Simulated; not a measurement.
Mt, 109 electrons, occupied as [Rn] 5f14 6d7.25 7s1.75 (fractional occupations, a model configuration).

Calculated with a radial shooting solver on a logarithmic mesh with Libxc functionals: scalar-relativistic Kohn-Sham, PBE, spin-unpolarised, spherical densities, finite nucleus; Fermi nuclear charge, rms radius 6.02 fm (estimated from 0.836 A^(1/3) + 0.57 fm).

Energy parts (eV):
part                       energy
total                 -1186125.48
kinetic                1534115.85
electron-nucleus      -3129182.60
Hartree                 426565.60
exchange-correlation    -17624.32

Orbitals (lengths in bohr, moments of r in powers of bohr; r(90%) holds 90 % of the orbital's charge):
| orbital | occ. | eigenvalue (eV) | <r^2> | r(90%) | <r> | <r^4> |
|---|---|---|---|---|---|---|
| 1s | 2 | -178469.9 | 0.0001548 | 0.0196 | 0.01033 | 7.405e-08 |
| 2s | 2 | -35842.73 | 0.002259 | 0.0685 | 0.04335 | 9.188e-06 |
| 2p | 6 | -27453.97 | 0.002286 | 0.0708 | 0.04307 | 0.00001057 |
| 3s | 2 | -9526.992 | 0.01464 | 0.167 | 0.1129 | 0.0003257 |
| 3p | 6 | -7279.107 | 0.01721 | 0.182 | 0.1216 | 0.0004640 |
| 3d | 10 | -5831.797 | 0.01464 | 0.173 | 0.1120 | 0.0003716 |
| 4s | 2 | -2672.732 | 0.06555 | 0.344 | 0.2410 | 0.006118 |
| 4p | 6 | -1944.419 | 0.08170 | 0.386 | 0.2683 | 0.009641 |
| 4d | 10 | -1393.214 | 0.08812 | 0.408 | 0.2770 | 0.01174 |
| 4f | 14 | -869.6633 | 0.08039 | 0.402 | 0.2639 | 0.01092 |
| 5s | 2 | -668.6109 | 0.2561 | 0.673 | 0.4786 | 0.09097 |
| 5p | 6 | -428.5355 | 0.3404 | 0.780 | 0.5509 | 0.1633 |
| 5d | 10 | -230.8697 | 0.4425 | 0.902 | 0.6250 | 0.2883 |
| 5f | 14 | -49.6277 | 0.7046 | 1.18 | 0.7754 | 0.8676 |
| 6s | 2 | -111.6177 | 1.113 | 1.41 | 0.9992 | 1.750 |
| 6p | 6 | -50.2731 | 1.782 | 1.81 | 1.260 | 4.689 |
| 6d | 7.25 | -5.6757 | 4.754 | 3.11 | 1.999 | 44.32 |
| 7s | 1.75 | -7.9651 | 8.320 | 3.99 | 2.704 | 110.9 |

The highest occupied level is 6d at -5.676 eV. The electron density at the nucleus is 3.075e+07 e/bohr^3 (large components only). The density falls to 0.001 e/bohr^3 at r = 4.54 bohr.

The run behind this took 0.2 s (wall time) on one thread (processor not recorded).
